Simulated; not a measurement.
Results of a calculation; reference values are marked as such.
Bi2+, configuration [Hg] 7s1 (not the ground configuration). Code: a radial shooting solver on a logarithmic mesh with Libxc functionals. Model: scalar-relativistic Kohn-Sham, PBEsol, spin-polarised, spherical densities, finite nucleus; open shells are filled with parallel spins first (spin-orbit coupling, left out, can overturn this in heavy ions); Fermi nuclear charge, rms radius 5.5211 fm.

X-ray form factor f0, the Fourier transform of the density (f0(0) = 81):

| sin(theta)/lambda (1/angstrom) | f0 (electrons) |
|---|---|
| 0.05 | 79.893 |
| 0.1 | 77.247 |
| 0.15 | 73.973 |
| 0.2 | 70.342 |
| 0.25 | 66.478 |
| 0.3 | 62.608 |
| 0.4 | 55.523 |
| 0.5 | 49.579 |
| 0.6 | 44.631 |
| 0.8 | 36.835 |
| 1 | 30.756 |
| 1.25 | 24.758 |
| 1.5 | 20.377 |
| 2 | 15.434 |

Cost: the run behind this took 0.32 s of wall time on one thread (processor not recorded).
